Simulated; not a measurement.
Pr29+, configuration [Ar] 3d10 4s2. Method: scalar-relativistic Kohn-Sham, BLYP, spin-polarised, spherical densities, finite nucleus; Fermi nuclear charge, rms radius 4.8919 fm; computed with a radial shooting solver on a logarithmic mesh with Libxc functionals.

Local quantities along the radius. ELF = 1/(1 + alpha^2) is the electron localisation function; alpha = (tau - tau_W)/tau_unif compares the Pauli kinetic energy density with that of the uniform gas (summed over spins). tau is taken from the large components.

r (bohr)     ELF    alpha
0.0009576  0.999  0.02300
0.001217   0.999  0.02320
0.001547   0.999  0.02386
0.001983   0.999  0.02513
0.002521   0.999  0.02714
0.003205   0.999  0.03026
0.004074   0.999  0.03502
0.005179   0.998  0.04243
0.006637   0.997  0.05484
0.008437   0.994  0.07528
0.01073    0.988   0.1121
0.01363    0.968   0.1833
0.01733    0.902   0.3297
0.02221    0.707   0.6442
0.02824    0.432    1.146
0.0359     0.316    1.470
0.04563    0.426    1.161
0.05801    0.652   0.7302
0.07434    0.758   0.5658
0.0945     0.657   0.7226
0.1201     0.385    1.263
0.1527     0.353    1.354
0.1942     0.626   0.7735
0.2468     0.779   0.5323
0.3163     0.700   0.6546
0.4021     0.328    1.431
0.5111     0.189    2.075
0.6498     0.558   0.8899
0.826      0.905   0.3248
1.059      0.968   0.1822
1.346      0.967   0.1836

On this mesh the ELF has minima near r = 0.036, 0.14, 0.51 bohr, which separate the shells, and maxima near 0.074 (0.76), 0.25 (0.78), 1.2 (0.97).

Run time: the run behind this took 0.15 s on one thread of Arm Neoverse V2. The host was shared, so the time is rough.
